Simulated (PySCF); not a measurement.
## Frontier levels across methods

C3H10BN.
Z-matrix (Å and degrees, PBE0-D3(BJ)/def2-SVP geometry), rows numbered from 1:
```
B 
N   1  1.3872
C   2  1.4525  1  127.70
C   3  1.5245  2  110.88  1   117.22
C   3  1.5240  2  110.94  1  -117.93
H   1  1.2115  2  119.02  3     0.06
H   1  1.2100  2  119.01  3  -179.96
H   2  1.0162  1  119.15  3   179.96
H   3  1.1021  2  105.91  1    -0.31
H   4  1.1005  3  111.09  2  -178.36
H   4  1.1031  3  110.80  2    62.07
H   4  1.0997  3  110.81  2   -57.73
H   5  1.1031  3  110.82  2   -62.51
H   5  1.1005  3  111.06  2   178.01
H   5  1.0998  3  110.87  2    57.39
```

Basis pcSseg-1 throughout (PySCF), one geometry. Geometry: PBE0-D3(BJ)/def2-SVP, one conformer, isolated molecule.

Q: How do the orbital energies, the gap and the dipole change with the method?

A: 
```csv
method,kind,HOMO (eV),LUMO (eV),gap (eV),μ (D),SCF cycles
BLYP,GGA,-6.44,-0.46,5.98,2.26,14
B97-D,GGA,-6.53,-0.43,6.10,2.23,14
OPBE,GGA,-6.55,-0.44,6.11,2.30,14
PBE,GGA,-6.59,-0.60,6.00,2.30,14
KT3,GGA,-6.62,-0.54,6.08,2.18,14
KT2,GGA,-6.64,-0.59,6.05,2.20,14
BP86,GGA,-6.69,-0.64,6.04,2.29,14
LDA,LDA,-6.77,-0.83,5.94,2.35,14
B97-2,global hybrid,-7.58,0.38,7.96,2.15,12
B3LYP,global hybrid,-7.62,0.15,7.77,2.17,13
PBE0,global hybrid,-7.86,0.38,8.24,2.18,13
mPW1PW91,global hybrid,-7.88,0.39,8.28,2.16,12
BHandHLYP,global hybrid,-9.03,1.37,10.40,2.02,12
CAM-B3LYP,range-separated hybrid,-9.24,1.46,10.71,2.13,12
wB97X-D,range-separated hybrid,-9.73,2.24,11.97,2.13,12
LC-wPBE,range-separated hybrid,-10.65,2.67,13.32,2.12,12
HF,Hartree–Fock,-10.91,3.76,14.66,1.84,10
```

The HOMO spans 4.47 eV, from BLYP down to HF, and the gap runs from 5.94 eV (LDA) to 14.66 eV (HF). Over the methods BLYP (0 %), B97-D (0 %), OPBE (0 %), PBE (0 %), KT3 (0 %), KT2 (0 %), BP86 (0 %), LDA (0 %), B97-2 (21 %), B3LYP (20 %), PBE0 (25 %), mPW1PW91 (25 %), BHandHLYP (50 %), HF (100 %), a straight line through the gap against the share of exact exchange rises by 0.87 eV for each 10 % (correlation coefficient 1.000). The dipole ranges from 1.84 D (HF) to 2.35 D (LDA). This basis has no diffuse functions.

The vertical ΔSCF ionisation energy at CAM-B3LYP/def2-SVPD is 10.02 eV; −ε(HOMO) comes closest to it with wB97X-D (9.73 eV).

Cost: 18 timed runs behind this (inputs of 15 atoms) needed 5 to 91 s of wall time each (median 16 s), on one thread of Arm Neoverse V1 or Arm Neoverse V2. For example: HF/pcSseg-1 NMR shielding, 5 s; mPW1PW91/pcSseg-1 NMR shielding, 11 s; CAM-B3LYP/pcSseg-1 NMR shielding, 14 s; OPBE/pcSseg-1 NMR shielding, 17 s; BLYP/pcSseg-1 NMR shielding, 18 s; TDDFT CAM-B3LYP/def2-SVPD, 91 s. The times give a sense of scale, and aren't a controlled comparison. The hosts were shared with other jobs.
